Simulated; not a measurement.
Reactions of `C[SiH2]N=CF`.

Computed with an electronic-structure code on PBE0-D4/def2-TZVP structures; ΔE is electronic, products minus reactants. CCSD(T)/CBS is the MP2 limit (def2-TZVPP, def2-QZVPP) plus CCSD(T) − MP2 in def2-TZVPP, frozen cores. This one scheme is used for every species. Double bonds are as drawn, so ΔE can hold a change between cis and trans. DFT in def2-TZVPP. For As outer-core shells are correlated without core-valence functions, which leaves a few kJ/mol of doubt a bond. Scalar relativity is left out up to krypton. One conformer a species, not always the lowest.

```csv
reaction,CCSD(T)/CBS(def2) (eV)
`C[SiH2]/N=C/F` + `[AsH3]` → `C[SiH2][AsH2]` + `N=CF`,0.24
`C[SiH2]/N=C/F` + `C#CC` → `CC#C[SiH2]C` + `N=CF`,?
`C[SiH2]/N=C/F` + H₂ → `C=N[SiH2]C` + H–F,-0.43
`C[SiH2]/N=C/F` + H–F → `F/C=N/[SiH2]F` + CH₄,-1.51
`C[SiH2]/N=C/F` → `C=C(F)[SiH2]N`,?
`C[SiH2]/N=C/F` → `C/N=C\F` + `[SiH2]`,3.64
`C[SiH2]/N=C/F` + H₂O → `O[SiH2]/N=C/F` + CH₄,-1.04
`C[SiH2]/N=C/F` + `[SiH3]S` → `C[SiH2]S[SiH3]` + `N=CF`,-0.15
```

Task: Fill in the missing values. (An estimate is asked.)

Result: the program gave: `C[SiH2]/N=C/F` + `C#CC` → `CC#C[SiH2]C` + `N=CF`: +0.12 eV; `C[SiH2]/N=C/F` → `C=C(F)[SiH2]N`: +0.31 eV.

Largest T1 diagnostic: 0.014, for `[SiH2]`.

Wall times of runs on species here (2 to 13 atoms): PBE0-D4/def2-TZVPP single point (18 runs), 0.05 to 3.7 s each; PBE0-D4/def2-TZVP vibrational analysis (16 runs), 0.15 s to 2.8 min each. They ran on 2 to 4 threads of various AMD EPYC, Arm Neoverse and Intel Xeon processors (where recorded). Some hosts were shared with other jobs. The program was a development build.
